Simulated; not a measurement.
A set of 12 reactions (substitution), with CCSD(T)/CBS values in kJ/mol:

| reaction | ΔE |
| --- | --- |
| `BB(C)C` + `C[NH][Hf]([Cl])([O]C)[N](C)C` → `C[O][Hf]([Cl])([N](C)C)[N](C)C` + `BBC` | 67.5 |
| `C[S][Hf]([OH])([F])[Cl]` + `[OH][Sn][Cl]` → `C[O][Sn][Cl]` + `[OH][Hf]([F])([SH])[Cl]` | 23.4 |
| `O[SiH2]CS` + NH₃ → `NC[SiH2]O` + H₂S | 40.8 |
| `CC(=O)[O][Ge]([F])([F])[F]` + CH₃OH → `COC(C)=O` + `[OH][Ge]([F])([F])[F]` | -22.5 |
| `FC(F)(F)CBr` + `OBCl` → `FC(F)(F)OBCl` + `CBr` | 24.6 |
| `COCOC(C)=O` + `NBCN` → `CNBCN` + `COCOC=O` | 63.3 |
| `CC(=O)C=C(C)C` + HBr → `CC(C)=CBr` + `CC=O` | 46.1 |
| `CCCC#CCCCC` + HI → `CCCI` + `C#CCCCC` | 13.4 |
| `SC1CO1` + H₂Se → `[SeH]C1CO1` + H₂S | 1.4 |
| `CBS` + `[NH2][Sn][OH]` → `C[O][Sn][NH2]` + `BS` | 102.7 |
| `CS[SiH](O)S` + `OBO` → `COBO` + `O[SiH](S)S` | 45.0 |
| `CCN` + HI → `CI` + CH₃NH₂ | 8.3 |

Isolated molecules relaxed with PBE0-D4/def2-TZVP; ΔE leaves out vibrations. CCSD(T)/CBS is the MP2 limit (def2-TZVPP, def2-QZVPP) plus CCSD(T) − MP2 in def2-TZVPP, frozen cores. This one scheme is used for every species. Functionals use def2-TZVPP. B3LYP here is the variant with VWN-RPA as its local correlation; programs differ in this. Elements past krypton have def2 core potentials. For Br, Ge, Hf, I, Se, Sn outer-core shells are correlated without core-valence functions, which leaves a few kJ/mol of doubt a bond. Scalar relativity is left out up to krypton. Each species was taken in one conformer, which may not be the lowest. Close contacts that the SMILES don't draw, and that count in the energies: Ge···O 2.15 Å in `CC(=O)[O][Ge]([F])([F])[F]`.

Give the mean, mean absolute and largest difference (level minus CCSD(T)/CBS, kJ/mol) for: PBE-D4, PBE0-D4, B3LYP-D4, ωB97X-V, B2PLYP, r2SCAN, PBE0, HF/def2-TZVPP, MP2/def2-TZVPP, SCS-MP2/def2-TZVPP, CCSD/def2-TZVPP, CCSD(T)/def2-TZVPP, HF/CBS(def2), CCSD/CBS(def2). (Estimate.)

The program gave:
```
             level  mean  mean absolute  largest
            PBE-D4   0.8            3.0      9.4
           PBE0-D4   1.5            3.4     12.7
          B3LYP-D4  -2.0            4.2     -7.9
           ωB97X-V  -0.7            4.6     11.2
            B2PLYP  -2.0            3.1     -6.0
            r2SCAN   1.5            3.8      7.6
              PBE0   0.8            3.9     10.8
     HF/def2-TZVPP  -5.8            8.9    -23.4
    MP2/def2-TZVPP   0.4            2.1      4.3
SCS-MP2/def2-TZVPP  -2.5            3.3     -5.4
   CCSD/def2-TZVPP  -1.8            4.3      8.8
CCSD(T)/def2-TZVPP  -1.3            3.7      6.8
      HF/CBS(def2)  -5.8            8.9    -23.7
    CCSD/CBS(def2)  -0.5            1.5     -3.5
```

The largest T1 diagnostic in the set is 0.017, for `C[O][Sn][NH2]` (customary mark 0.02).

CCSD(T)/CBS is a level of theory with its own doubt, and the functionals carry their triple-zeta basis error, so these figures describe this set and don't rank the functionals.

Wall times of runs on species here (2 to 25 atoms): PBE0-D4/def2-TZVPP single point (46 runs), 0.25 to 18 s each on 2 to 4 threads, plus one NVIDIA H100 GPU for 8 of the runs; B3LYP-D4/def2-TZVPP single point (46 runs), 0.25 to 19 s each on 2 to 4 threads, plus one NVIDIA H100 GPU for 8 of the runs; wB97X-V/def2-TZVPP single point (46 runs), 0.45 to 37 s each on 2 to 4 threads, plus one NVIDIA H100 GPU for 8 of the runs; MP2/def2-QZVPP single point (34 runs), 3.3 to 75 s each on 2 to 4 threads, plus one NVIDIA H100 GPU for 9 of the runs; PBE0-D4/def2-TZVP relaxation (46 runs), 0.6 s to 5.1 min each on 2 to 4 threads, plus one NVIDIA H100 GPU for 9 of the runs; PBE0-D4/def2-TZVP vibrational analysis (35 runs), 2.9 s to 7.5 min each on 2 to 4 threads, plus one NVIDIA H100 GPU for 2 of the runs. They ran on various AMD EPYC, Arm Neoverse and Intel Xeon processors (where recorded). Some hosts and some GPUs were shared with other jobs. The program was a development build.
